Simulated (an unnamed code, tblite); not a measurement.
Forces on AlMe2(OAc) (C4H9AlO2) at its PBE-D4/def2-SVP geometry. The state is a singlet with charge 0.

The xTB rows come from tblite.

GFN1-xTB (tblite), largest force 1.63 eV/Å:

```xyz
16
positions Å, forces eV/Å
Al    0.519   -0.420    0.523   -0.172    0.140   -0.168
C     2.000   -1.367   -0.344    0.502   -0.303   -0.418
H     1.978   -1.265   -1.449    0.065   -0.079    0.428
H     1.981   -2.454   -0.113    0.001    0.435   -0.108
H     2.984   -0.986    0.003   -0.395   -0.148   -0.154
C     0.144   -0.374    2.446   -0.239    0.076    0.678
H    -0.701    0.300    2.695    0.341   -0.279   -0.029
H     1.025   -0.030    3.029   -0.364   -0.122   -0.236
H    -0.116   -1.384    2.831    0.092    0.415   -0.152
O    -1.122   -0.493   -0.541   -0.043    1.107   -0.418
C    -0.909    0.736   -0.852    1.039   -0.833    0.931
C    -1.819    1.479   -1.781   -0.158    0.142   -0.366
O     0.138    1.289   -0.350   -1.008   -0.258   -0.563
H    -2.849    1.084   -1.709    0.505    0.204    0.034
H    -1.464    1.321   -2.820   -0.137    0.046    0.580
H    -1.788    2.562   -1.569   -0.030   -0.542   -0.038
```

GFN2-xTB (tblite), largest force 1.61 eV/Å:

```
Al -0.210 0.173 -0.191
C 0.471 -0.278 -0.417
H 0.189 -0.158 0.371
H 0.049 0.577 -0.163
H -0.497 -0.238 -0.229
C -0.246 0.080 0.636
H 0.319 -0.287 0.125
H -0.507 -0.183 -0.278
H 0.121 0.564 -0.141
O 0.161 1.314 -0.360
C 1.029 -0.822 0.920
C -0.113 0.099 -0.241
O -1.140 -0.526 -0.562
H 0.554 0.208 0.009
H -0.164 0.064 0.588
H -0.015 -0.588 -0.067
```

PBE-D4/def2-TZVP (unnamed code), largest force 0.29 eV/Å:

```
Al -0.148 0.119 -0.145
C 0.214 -0.139 -0.097
H 0.000 -0.022 0.286
H 0.006 0.277 -0.060
H -0.251 -0.100 -0.090
C -0.036 -0.010 0.272
H 0.217 -0.175 -0.071
H -0.226 -0.088 -0.148
H 0.069 0.261 -0.096
O 0.062 -0.009 0.054
C 0.003 0.001 -0.035
C -0.106 0.086 -0.118
O 0.027 -0.062 0.050
H 0.266 0.112 -0.012
H -0.080 0.034 0.260
H -0.017 -0.284 -0.050
```

Wall times with 16 atoms in the input: PBE-D4/def2-TZVP single point in the unnamed code, 3.2 s on 4 threads, on Arm Neoverse V2. The hosts were shared with other jobs. The unnamed code was a development build.
